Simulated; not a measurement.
Values are calculated unless marked as measured or tabulated.
Correlation energies from several functionals, in hartree. Species: B2+ [He] 2s1; Kr3+ [Ar] 3d10 4s2 4p3; O+ [He] 2s2 2p3; Mc [Rn] 5f14 6d10 7s2 7p3. Code: a radial shooting solver on a logarithmic mesh with Libxc functionals. Model: non-relativistic Kohn-Sham, LDA (Slater exchange, Perdew-Wang correlation), spin-polarised, spherical densities, point nucleus. Every spin shell is full or empty, so the densities are truly spherical. Functionals are evaluated on that one density, not self-consistently.

| functional | B2+ | Kr3+ | O+ | Mc |
|---|---|---|---|---|
| PW92 | -0.18911 | -3.0854 | -0.45861 | -12.518 |
| VWN5 | -0.19005 | -3.1002 | -0.46126 | -12.566 |
| PZ | -0.18828 | -3.0794 | -0.45156 | -12.535 |
| Wigner | -0.11103 | -1.6975 | -0.27347 | -6.1793 |
| PBE | -0.055281 | -1.6279 | -0.18731 | -7.6173 |
| PBEsol | -0.071039 | -1.8649 | -0.22593 | -8.4605 |
| LYP | -0.067102 | -1.6228 | -0.20710 | -6.3915 |
| P86 | -0.057467 | -1.8541 | -0.20511 | -8.5151 |
| PW91 | -0.065019 | -1.7738 | -0.20842 | -8.1357 |
| TPSS | -0.053467 | -1.6312 | -0.19255 | -7.6093 |
| revTPSS | -0.056238 | -1.6541 | -0.20033 | -7.6621 |
| SCAN | -0.052941 | -1.6340 | -0.18918 | -7.6722 |
| r2SCAN | -0.053023 | -1.6476 | -0.19039 | -7.6740 |
| Tao-Mo | -0.038283 | -1.5570 | -0.16087 | -7.4842 |

Time and hardware: 4 timed runs behind this took 0.13 to 0.54 s of wall time each, on one thread (processor not recorded).
